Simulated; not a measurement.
Question: Charge is removed step by step from the 3d down level of the europium ion Eu3+, starting from [Ar] 3d(up 5, down 5) 4s2 4p6 4d10 4f6 5s2 5p6. Calculated with a radial shooting solver on a logarithmic mesh with Libxc functionals: scalar-relativistic Kohn-Sham, PBE, spin-polarised, spherical densities, point nucleus; open shells are filled with parallel spins first (spin-orbit coupling, left out, can overturn this in heavy ions). At the starting occupation the eigenvalue is -1148.6 eV. Estimate the energy to remove one whole electron from this level, the eigenvalue at the end, and how far E(n) bends from a straight line.

Answer: Delta-SCF 1175.4 eV; final eigenvalue -1205.5 eV; the deviation from the straight line is -7.104 eV at 0.5 electron removed, the largest on the grid computed. Slater's transition state (half an electron removed) gives 1176.7 eV. Integrating minus the eigenvalue over the occupation (Janak's theorem) gives 1176.8 eV. In this scalar-relativistic scheme the density is built from large components alone, so the theorem holds only approximately. The mean slope of the eigenvalue, de/dn, is 56.9 eV per electron.

Time and hardware: 5 timed runs behind this needed 0.25 to 0.26 s of wall time each (median 0.25 s), on one thread (processor not recorded).
